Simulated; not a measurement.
Species: Sb5+. Configuration: [Kr] 4d(3/2: 4, 5/2: 5) 5p(1/2: 1, 3/2: 0) (not the ground configuration).

All-electron calculation, Dirac Kohn-Sham, PBE, spin-unpolarised, spherical densities, finite nucleus; Fermi nuclear charge, rms radius 4.6802 fm. Program: a radial shooting solver on a logarithmic mesh with Libxc functionals.

Energy parts (eV):
part                       energy
total                 -176230.754
kinetic                185966.542
electron-nucleus      -424917.485
Hartree                 67305.316
exchange-correlation    -4585.127

Orbitals (lengths in bohr, moments of r in powers of bohr; <r^-3> diverges for s and p1/2; r(max) is where P^2 peaks):
orbital,occ.,eigenvalue (eV),<1/r>,<r^-3>,<r^4>,r(max)
1s1/2,2,-30350.66,54.32,-,3.125e-06,0.01835
2s1/2,2,-4674.276,12.62,-,0.0005387,0.1038
2p1/2,2,-4377.427,12.61,-,0.0003461,0.07983
2p3/2,4,-4125.604,11.70,4597,0.0004096,0.08444
3s1/2,2,-970.0733,4.478,-,0.02375,0.3001
3p1/2,2,-848.7325,4.387,-,0.02290,0.2864
3p3/2,4,-802.2336,4.165,865.9,0.02611,0.2968
3d3/2,4,-588.0197,4.014,136.9,0.02192,0.2425
3d5/2,6,-578.3526,3.957,127.4,0.02284,0.2455
4s1/2,2,-213.6042,1.782,-,0.7149,0.7213
4p1/2,2,-172.2622,1.672,-,0.9062,0.7434
4p3/2,4,-163.4722,1.602,164.0,1.032,0.7673
4d3/2,4,-97.3124,1.356,19.53,2.053,0.8309
4d5/2,5,-95.9622,1.339,18.04,2.141,0.8393
5p1/2,1,-53.1173,0.6407,-,31.04,1.874
5p3/2,0,-51.6498,0.6216,27.63,34.33,1.929

The highest occupied level is 5p1/2 at -53.117 eV. Summed over all electrons, <r^2> = 23.22 bohr^2, which gives a Langevin (diamagnetic) susceptibility term of -18.4 x 10^-6 cm^3/mol.

Time and hardware: the calculation behind this needed 0.16 s on one thread (processor not recorded).
